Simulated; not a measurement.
The holmium ion Ho2+, 65 electrons, occupied as [Xe] 4f11. All-electron calculation, Dirac Kohn-Sham, SOGGA, spin-unpolarised, spherical densities, finite nucleus; open shells fill j = l - 1/2 first; Fermi nuclear charge, rms radius 5.2022 fm. Program: a radial shooting solver on a logarithmic mesh with Libxc functionals.

Normalised radial functions P(r) = r R(r) (large component), r in bohr:

```
   r/bohr * 4d3/2, o 5s1/2, + 5p1/2 (the largest magnitude, 1.4, reaches the edge; | marks zero, & curves that meet)
0.0009891                             &o
 0.001309                             &o
 0.001732                             &o
 0.002291                             & o
 0.003031                             & o
 0.004011                             & o
 0.005307                             *+ o
 0.007022                             *+ o
 0.009291                             *+ o
  0.01229                             * +o
  0.01614                             * &
  0.02135                             |& +
  0.02825                            o| * +
  0.03738                          o  |  *+
  0.04945                        o    |   +*
  0.06543                        o    |  +     *
  0.08658                           o +           *
   0.1146                         +   |  o           *
   0.1516                       +     |      o       *
   0.2005                        +    |     o  *
   0.2653                          * o|+
   0.3511           *        o        |       +
   0.4645  *                o         |        +
   0.6146   *                         o+
   0.8132           *       +         |            o
    1.076            +       *        |                   o
    1.424           +              *  |                o
    1.884                 +          *|         o
    2.492                       +     *   o
    3.298                           + *o
    4.364                             &
```

4d3/2: eigenvalue -176.97 eV, 1 radial node at r = 0.248 bohr, <r> = 0.590 bohr, 90 % of the charge inside 0.889 bohr. 5s1/2: eigenvalue -64.453 eV, 4 radial nodes at r = 0.0251, 0.0996, 0.260, 0.616 bohr, <r> = 1.28 bohr, 90 % of the charge inside 1.85 bohr. 5p1/2: eigenvalue -43.580 eV, 3 radial nodes at r = 0.0845, 0.252, 0.635 bohr, <r> = 1.44 bohr, 90 % of the charge inside 2.11 bohr.

The run behind this took 0.2 s of wall time on one thread (processor not recorded).
